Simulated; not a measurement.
The gradient vanishes at this geometry of RuH4.

```xyz
5

Ru     0.2488     0.0007    -0.2828
H      1.8638     0.0599     0.1576
H     -0.4913     1.4759    -0.1560
H     -1.2197    -0.0282     0.3641
H     -0.4016    -1.5083    -0.0830
```
Charge 0, spin multiplicity 5.

Task: Minimum or saddle, according to PBE0/def2-TZVP with def2 ECPs, unrestricted?

Result: Minimum. Vibrational wavenumbers (cm⁻¹): 380, 496, 533, 633, 834, 1776, 1779, 1923, 2033. At this level the state lies 50.5 kcal/mol above the end found at multiplicity 1. At this point <S²> = 6.01. Spin–orbit coupling is left out, which matters for heavy atoms.
